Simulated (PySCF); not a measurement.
Job file and geometry (Å, from GFN2-xTB) of an NMR shielding run on `C#C[SiH2][O+](C)[AlH2-][CH2]C=C`, C6H13AlOSi, GIAO PBE0/pcSseg-1 NMR shielding, non-relativistic, gas phase (PySCF 2.14.0, density-fitted response routines); density fitting, a coarse starting grid and PySCF grid level 2 are the driver's defaults:

```
$ OMP_NUM_THREADS=1 python probes_run.py task.json out

{"job": {"kind": "nmr", "xc": "PBE0", "basis": "pcSseg-1"}, "charge": 0, "multiplicity": 1}
C     -0.943980     3.021423     0.185028
C     -1.532504     1.980075     0.043900
Si    -2.362761     0.334981    -0.085207
O     -1.163741    -0.824487    -0.275195
C     -0.525327    -0.965061    -1.529665
Al    -0.152130    -1.799224     1.047414
C      1.639808    -0.821945     1.051214
C      1.679328     0.574948     0.559479
C      2.108015     0.965957    -0.634984
H     -0.427252     3.932100     0.301614
H     -3.138278     0.242673    -1.326914
H     -3.046593    -0.074184     1.125850
H     -1.254279    -1.216020    -2.303198
H     -0.003863    -0.044423    -1.799925
H      0.201437    -1.777814    -1.446203
H     -0.190446    -3.215560     0.362387
H     -1.109458    -1.611543     2.268603
H      1.962869    -0.837412     2.103230
H      2.366502    -1.432364     0.492080
H      1.294094     1.326052     1.240987
H      2.513169     0.265174    -1.348947
H      2.074981     1.996038    -0.952302
```

Q: What does the program print?

A: 
```
coarse grid: 18912 points
cycle   1  E = -842.6985945097  dE =  8.130e-01  |g| = 6.964e-01  |ddm| = 4.187e+00
cycle   2  E = -842.6498896969  dE =  4.870e-02  |g| = 8.710e-01  |ddm| = 1.299e+00
cycle   3  E = -842.8044721621  dE = -1.546e-01  |g| = 1.341e-01  |ddm| = 7.250e-01
cycle   4  E = -842.8075542457  dE = -3.082e-03  |g| = 4.982e-02  |ddm| = 1.286e-01
cycle   5  E = -842.8080243657  dE = -4.701e-04  |g| = 2.692e-02  |ddm| = 5.387e-02
cycle   6  E = -842.8081955282  dE = -1.712e-04  |g| = 6.296e-03  |ddm| = 1.983e-02
cycle   7  E = -842.8082049276  dE = -9.399e-06  |g| = 1.390e-03  |ddm| = 6.174e-03
final grid: 172112 points
cycle   8  E = -842.8722939139  dE = -3.731e-05  |g| = 1.112e-02  |ddm| = 3.248e-02
cycle   9  E = -842.8722756630  dE =  1.825e-05  |g| = 1.491e-02  |ddm| = 1.746e-02
cycle  10  E = -842.8723196361  dE = -4.397e-05  |g| = 1.726e-03  |ddm| = 9.875e-03
cycle  11  E = -842.8723202422  dE = -6.061e-07  |g| = 4.068e-04  |ddm| = 1.421e-03
cycle  12  E = -842.8723202685  dE = -2.634e-08  |g| = 2.656e-04  |ddm| = 4.629e-04
cycle  13  E = -842.8723202858  dE = -1.730e-08  |g| = 4.002e-05  |ddm| = 1.967e-04
cycle  14  E = -842.8723202862  dE = -3.588e-10  |g| = 7.372e-06  |ddm| = 4.528e-05
converged SCF energy = -842.8723202862

GIAO shielding tensors (ppm)
atom      isotropic    diamagn.    paramagn.     s11        s22        s33       span
  0 C       77.025     261.674    -184.649     -6.725     -4.318    242.118    248.843
  1 C      101.686     263.772    -162.086      2.946     18.204    283.909    280.963
  2 Si     379.409     880.905    -501.495    332.199    368.444    437.585    105.386
  3 O      322.491     404.313     -81.822    282.528    338.638    346.308     63.780
  4 C      127.534     248.535    -121.001     97.365    102.393    182.844     85.479
  5 Al     397.028     796.974    -399.946    381.403    394.670    415.011     33.609
  6 C      163.397     252.240     -88.843    134.158    161.945    194.088     59.930
  7 C       32.350     258.761    -226.411    -91.080     23.635    164.495    255.575
  8 C       74.317     258.097    -183.780    -32.073     98.913    156.111    188.184
  9 H       29.449      33.787      -4.338     24.311     25.318     38.718     14.407
 10 H       26.868      28.460      -1.592     23.376     25.133     32.095      8.719
 11 H       26.336      28.967      -2.631     22.597     25.042     31.370      8.772
 12 H       28.057      30.353      -2.296     23.952     25.511     34.710     10.758
 13 H       26.968      33.840      -6.872     23.007     26.806     31.090      8.083
 14 H       27.135      31.920      -4.785     23.761     25.992     31.652      7.891
 15 H       27.317      30.600      -3.283     24.185     25.650     32.116      7.931
 16 H       27.328      31.454      -4.125     23.796     26.262     31.927      8.130
 17 H       30.208      30.448      -0.240     26.475     27.887     36.261      9.786
 18 H       29.761      31.878      -2.116     26.571     28.114     34.599      8.027
 19 H       25.009      36.094     -11.084     22.160     25.906     26.961      4.801
 20 H       26.715      33.879      -7.163     23.211     26.257     30.678      7.467
 21 H       26.954      33.776      -6.822     23.603     26.572     30.688      7.085
```

Size and cost of the density-fitted run: 232 basis functions, 2.1 min wall time on 1 thread of an Arm Neoverse N1, shared host; peak memory 1 GiB.
